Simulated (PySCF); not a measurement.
C6H5CuO, singlet, at a GFN2-xTB geometry (such geometries of metal compounds can be far from the true shape); PBE/STO-3G run with PySCF.

Here is a job for PySCF.
```python
from pyscf import gto, scf, dft

mol = gto.M(
    atom='''
Cu    0.18570993    0.08131519    0.31045826
C    -1.69158748   -0.52365510   -0.52738324
C    -0.70150524   -1.47033567   -0.87167620
C     0.28648960   -0.81046375   -1.63550854
C    -0.09297826    0.54404009   -1.76328993
C    -1.31549713    0.72129759   -1.07843083
H    -2.61114127   -0.73229888   -0.00827553
H    -0.73605161   -2.52519129   -0.66032254
H     1.13508477   -1.27547793   -2.10692370
H     0.41642099    1.28977982   -2.34892538
H    -1.89887404    1.62548294   -1.05188948
O     1.63071372    0.71402643    2.72612537
C     1.05895574    0.46367574    1.77029609
''',
    basis='sto-3g',
    verbose=4,
)

mf = dft.RKS(mol)
mf.xc = 'pbe'
mf.kernel()
```

### Question
Predict the main parts of the log of this PySCF run.

### Answer

```
PySCF version 2.14.0

[INPUT] verbose = 4
[INPUT] num. atoms = 13
[INPUT] num. electrons = 78
[INPUT] charge = 0
[INPUT] spin (= nelec alpha-beta = 2S) = 0
[INPUT] symmetry False subgroup None
[INPUT] Mole.unit = angstrom
[INPUT] Symbol           X                Y                Z      unit          X                Y                Z       unit  Magmom
[...]
nuclear repulsion = 567.727147662161
number of shells = 34
number of NR pGTOs = 174
number of NR cGTOs = 58
basis = sto-3g
ecp = {}

******** <class 'pyscf.dft.rks.RKS'> ********
method = RKS
initial guess = minao
damping factor = 0
level_shift factor = 0
DIIS = <class 'pyscf.scf.diis.CDIIS'>
diis_start_cycle = 1
diis_space = 8
diis_damp = 0
SCF conv_tol = 1e-09
SCF conv_tol_grad = None
SCF max_cycles = 50
direct_scf = True
direct_scf_tol = 1e-13
XC library pyscf.dft.libxc version 7.1.2
    S. Lehtola, C. Steigemann, M. J. T. Oliveira, and M. A. L. Marques,  SoftwareX 7, 1–5 (2018)
XC functionals = pbe
    J. P. Perdew, K. Burke, and M. Ernzerhof,  Phys. Rev. Lett. 77, 3865 (1996)
    J. P. Perdew, K. Burke, and M. Ernzerhof,  Phys. Rev. Lett. 78, 1396 (1997)
    J. P. Perdew, K. Burke, and M. Ernzerhof,  Phys. Rev. Lett. 77, 3865 (1996)
    J. P. Perdew, K. Burke, and M. Ernzerhof,  Phys. Rev. Lett. 78, 1396 (1997)
radial grids:
    Treutler-Ahlrichs [JCP 102, 346 (1995); DOI:10.1063/1.469408] (M4) radial grids

becke partition: Becke, JCP 88, 2547 (1988); DOI:10.1063/1.454033
pruning grids: <function nwchem_prune>
grids dens level: 3
symmetrized grids: False
atomic radii adjust function: <function treutler_atomic_radii_adjust>
small_rho_cutoff = 0
Set gradient conv threshold to 3.16228e-05
Initial guess from minao.
tot grids = 168472
init E= -1923.2740333314
[...]
cycle= 1 E= -1897.36511047429  delta_E= 25.9  |g|= 5.52  |ddm|= 8.87
[...]
cycle= 2 E= -1905.82435112198  delta_E= -8.46  |g|= 4.63  |ddm|= 13.5
[...]
cycle= 3 E= -1919.02921304757  delta_E= -13.2  |g|= 2.56  |ddm|= 13.7
[...]
cycle= 4 E= -1895.04475447313  delta_E=   24  |g|= 5.49  |ddm|= 9.19
[...]
cycle= 5 E= -1895.62119339345  delta_E= -0.576  |g|= 5.62  |ddm|= 0.616
[...]
cycle= 6 E= -1896.20390564058  delta_E= -0.583  |g|= 5.87  |ddm|= 0.301
[...]
cycle= 7 E= -1896.2094335836  delta_E= -0.00553  |g|= 5.87  |ddm|= 0.00986
[...]
cycle= 8 E= -1896.23483907001  delta_E= -0.0254  |g|= 5.88  |ddm|= 0.0252
[...]
cycle= 9 E= -1896.26634026466  delta_E= -0.0315  |g|= 5.89  |ddm|= 0.0262
[...]
[...]

WARN: HOMO -0.00313773918428414 == LUMO -0.00276021027814007

cycle= 20 E= -1913.54030962917  delta_E= -15.7  |g|= 3.84  |ddm|= 7.87
[...]
cycle= 21 E= -1920.21045125865  delta_E= -6.67  |g|= 2.48  |ddm|= 6.07
[...]
cycle= 22 E= -1903.44744029094  delta_E= 16.8  |g|= 7.12  |ddm|= 8.58
[...]
cycle= 23 E= -1918.45682037148  delta_E=  -15  |g|= 3.42  |ddm|= 5.78
[...]
cycle= 24 E= -1900.90244946508  delta_E= 17.6  |g|= 6.11  |ddm|= 6.44
[...]
cycle= 25 E= -1920.34108673243  delta_E= -19.4  |g|=  3.9  |ddm|= 6.66
[...]
cycle= 26 E= -1898.50186782696  delta_E= 21.8  |g|= 6.43  |ddm|= 5.65
[...]
cycle= 27 E= -1898.41597954783  delta_E= 0.0859  |g|= 6.42  |ddm|= 0.0945
[...]
cycle= 28 E= -1899.83912898982  delta_E= -1.42  |g|= 6.69  |ddm|= 1.04
[...]
cycle= 29 E= -1891.92184823388  delta_E= 7.92  |g|=  6.9  |ddm|= 8.75
[...]
cycle= 30 E= -1896.93790651237  delta_E= -5.02  |g|= 4.25  |ddm|= 11.4
[...]
cycle= 31 E= -1897.00434343755  delta_E= -0.0664  |g|= 5.89  |ddm|= 11.4
[...]
cycle= 32 E= -1904.53449083752  delta_E= -7.53  |g|= 7.79  |ddm|= 9.31
[...]
cycle= 33 E= -1897.07636395851  delta_E= 7.46  |g|= 7.86  |ddm|= 4.63
[...]
cycle= 34 E= -1887.04020744593  delta_E=   10  |g|= 4.64  |ddm|=  9.5
[...]
cycle= 35 E= -1914.5215815772  delta_E= -27.5  |g|= 7.32  |ddm|= 15.4
[...]
cycle= 36 E= -1907.7940495134  delta_E= 6.73  |g|= 8.15  |ddm|= 1.75
[...]
cycle= 37 E= -1919.90826441829  delta_E= -12.1  |g|= 4.88  |ddm|= 3.22
[...]
cycle= 38 E= -1920.13208006725  delta_E= -0.224  |g|= 5.24  |ddm|= 1.48
[...]
cycle= 39 E= -1884.07720950182  delta_E= 36.1  |g|= 5.64  |ddm|= 10.3
[...]
cycle= 40 E= -1918.03619337244  delta_E=  -34  |g|= 3.13  |ddm|= 9.58
[...]
cycle= 41 E= -1919.54009293265  delta_E= -1.5  |g|= 3.53  |ddm|= 4.41
[...]
cycle= 42 E= -1919.6554657693  delta_E= -0.115  |g|= 4.21  |ddm|= 1.01
[...]
cycle= 43 E= -1905.60301759472  delta_E= 14.1  |g|= 5.05  |ddm|= 8.99
[...]
cycle= 44 E= -1922.18011620155  delta_E= -16.6  |g|= 2.25  |ddm|= 7.03
[...]
cycle= 45 E= -1923.33252820576  delta_E= -1.15  |g|= 1.35  |ddm|= 2.17
[...]
cycle= 46 E= -1922.55906543481  delta_E= 0.773  |g|= 2.02  |ddm|= 2.68
[...]
cycle= 47 E= -1923.7049954054  delta_E= -1.15  |g|= 1.06  |ddm|= 2.59
[...]
cycle= 48 E= -1923.92571674193  delta_E= -0.221  |g|= 0.427  |ddm|= 1.71
[...]
cycle= 49 E= -1924.00179108406  delta_E= -0.0761  |g|= 0.231  |ddm|= 1.12
[...]
cycle= 50 E= -1923.84815612547  delta_E= 0.154  |g|= 0.928  |ddm|= 0.648
SCF not converged.
SCF energy = -1923.84815612547
```

The run did not converge; its last values are not results.
